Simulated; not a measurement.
Values are calculated unless marked as measured or tabulated.
The radon ion Rn3+, 83 electrons, occupied as [Hg] 6p3.

Code: a radial shooting solver on a logarithmic mesh with Libxc functionals. Model: scalar-relativistic Kohn-Sham, PBE, spin-polarised, spherical densities, finite nucleus; open shells are filled with parallel spins first (spin-orbit coupling, left out, can overturn this in heavy ions); Fermi nuclear charge, rms radius 5.6915 fm.

Energy parts (hartree):
part                       energy
total                 -23545.1824
kinetic                26979.5991
electron-nucleus      -58960.9881
Hartree                 8854.7101
exchange-correlation    -418.5035

Orbitals (lengths in bohr, moments of r in powers of bohr; r(90%) holds 90 % of the orbital's charge):
| orbital | occ. | eigenvalue (hartree) | r(90%) |
|---|---|---|---|
| 1s up | 1 | -3622.882 | 0.0277 |
| 1s down | 1 | -3622.879 | 0.0277 |
| 2s up | 1 | -660.7358 | 0.0985 |
| 2s down | 1 | -660.7346 | 0.0985 |
| 2p up | 3 | -560.7035 | 0.0947 |
| 2p down | 3 | -560.7013 | 0.0947 |
| 3s up | 1 | -162.9272 | 0.239 |
| 3s down | 1 | -162.9253 | 0.239 |
| 3p up | 3 | -134.6253 | 0.248 |
| 3p down | 3 | -134.6233 | 0.248 |
| 3d up | 5 | -107.4428 | 0.233 |
| 3d down | 5 | -107.4409 | 0.233 |
| 4s up | 1 | -39.72056 | 0.510 |
| 4s down | 1 | -39.71751 | 0.510 |
| 4p up | 3 | -30.44929 | 0.552 |
| 4p down | 3 | -30.44606 | 0.552 |
| 4d up | 5 | -20.24339 | 0.592 |
| 4d down | 5 | -20.23976 | 0.592 |
| 4f up | 7 | -9.12026 | 0.639 |
| 4f down | 7 | -9.11624 | 0.639 |
| 5s up | 1 | -8.55506 | 1.09 |
| 5s down | 1 | -8.54630 | 1.09 |
| 5p up | 3 | -5.84719 | 1.25 |
| 5p down | 3 | -5.83830 | 1.24 |
| 5d up | 5 | -2.84803 | 1.59 |
| 5d down | 5 | -2.82928 | 1.57 |
| 6s up | 1 | -1.90543 | 2.53 |
| 6s down | 1 | -1.82148 | 2.52 |
| 6p up | 3 | -1.30972 | 3.07 |
| 6p down | 0 | -1.21492 | 3.11 |

The highest occupied level is 6p up at -35.639 eV. The density falls to 0.001 e/bohr^3 at r = 3.76 bohr. Spin moment in Bohr magnetons: 3. The electron density at the nucleus is 4.094e+06 e/bohr^3 (large components only). For comparison, the ionisation energy in NIST's Atomic Spectra Database is 37 eV (theoretical). In exact Kohn-Sham theory the highest level is minus the ionisation energy, but local and semilocal functionals leave it too shallow, through self-interaction and a potential that decays too fast; potentials with the right tail come closer. Summed over all electrons, <r^2> = 48.42 bohr^2, which gives a Langevin (diamagnetic) susceptibility term of -38.4 x 10^-6 cm^3/mol. The spin density at the nucleus is -25.02 e/bohr^3 (1s -2.12, 2s 0.71, 3s 0.75, 4s 0.38, 5s 1.50, 6s -26.24).

Run time: the calculation behind this took 0.31 s of wall time on one thread (processor not recorded).
